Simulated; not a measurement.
The numbers below are computed, except where a source is named.
The fermium ion Fm4+, 96 electrons, occupied as [Rn] 5f10.

Level of theory: scalar-relativistic Kohn-Sham, MS2 meta-GGA, spin-polarised, spherical densities, finite nucleus; open shells are filled with parallel spins first (spin-orbit coupling, left out, can overturn this in heavy ions); meta-GGA in the generalised Kohn-Sham scheme; Fermi nuclear charge, rms radius 5.89 fm (estimated from 0.836 A^(1/3) + 0.57 fm) (a radial shooting solver on a logarithmic mesh with Libxc functionals).

Energy parts (eV):
| part | energy |
|---|---|
| total | -943937.16 |
| kinetic | 1153456.06 |
| electron-nucleus | -2425095.02 |
| Hartree | 342573.53 |
| exchange-correlation | -14871.72 |

Orbitals (lengths in bohr, moments of r in powers of bohr; r(90%) holds 90 % of the orbital's charge):
orbital	occ.	eigenvalue (eV)	<r^2>	r(90%)
1s down	1	-142687.0	0.0002049	0.0224
1s up	1	-142687.0	0.0002049	0.0224
2s up	1	-27626.40	0.003024	0.0789
2s down	1	-27626.37	0.003024	0.0789
2p up	3	-22207.77	0.002844	0.0789
2p down	3	-22207.74	0.002844	0.0789
3s up	1	-7198.053	0.01940	0.191
3s down	1	-7197.607	0.01940	0.191
3p up	3	-5720.266	0.02160	0.204
3p down	3	-5719.715	0.02160	0.204
3d up	5	-4599.404	0.01815	0.193
3d down	5	-4598.914	0.01815	0.193
4s up	1	-1959.082	0.08795	0.399
4s down	1	-1958.778	0.08796	0.399
4p up	3	-1477.497	0.1052	0.439
4p down	3	-1477.238	0.1052	0.439
4d up	5	-1049.258	0.1138	0.464
4d down	5	-1048.886	0.1138	0.464
4f up	7	-617.2660	0.1078	0.467
4f down	7	-616.6139	0.1077	0.467
5s up	1	-487.1185	0.3596	0.798
5s down	1	-485.1465	0.3587	0.797
5p up	3	-333.6054	0.4631	0.911
5p down	3	-331.1687	0.4619	0.910
5d up	5	-186.9816	0.6205	1.07
5d down	5	-184.2297	0.6200	1.07
6s up	1	-105.9123	1.664	1.73
6s down	1	-103.8484	1.684	1.74
6p up	3	-68.2993	2.513	2.14
6p down	3	-66.8324	2.556	2.16
5f up	7	-52.6904	1.233	1.59
5f down	3	-50.0785	1.267	1.62
6d up	0	-35.5848	4.863	3.03
6d down	0	-34.7960	5.009	3.08
7s up	0	-34.1013	8.053	3.78
7s down	0	-33.6405	8.212	3.82

The highest occupied level is 5f down at -50.078 eV. The electron density at the nucleus is 1.367e+07 e/bohr^3 (large components only). The spin density at the nucleus is -7.83 e/bohr^3 (1s 0.03, 2s -3.52, 3s -29.47, 4s 26.88, 5s -66.35, 6s 64.60). For comparison, the ionisation energy in NIST's Atomic Spectra Database is 55 eV (theoretical). In exact Kohn-Sham theory the highest level is minus the ionisation energy, but local and semilocal functionals leave it too shallow, through self-interaction and a potential that decays too fast; potentials with the right tail come closer.

Run time: the run behind this took 0.42 s of wall time on one thread (processor not recorded).
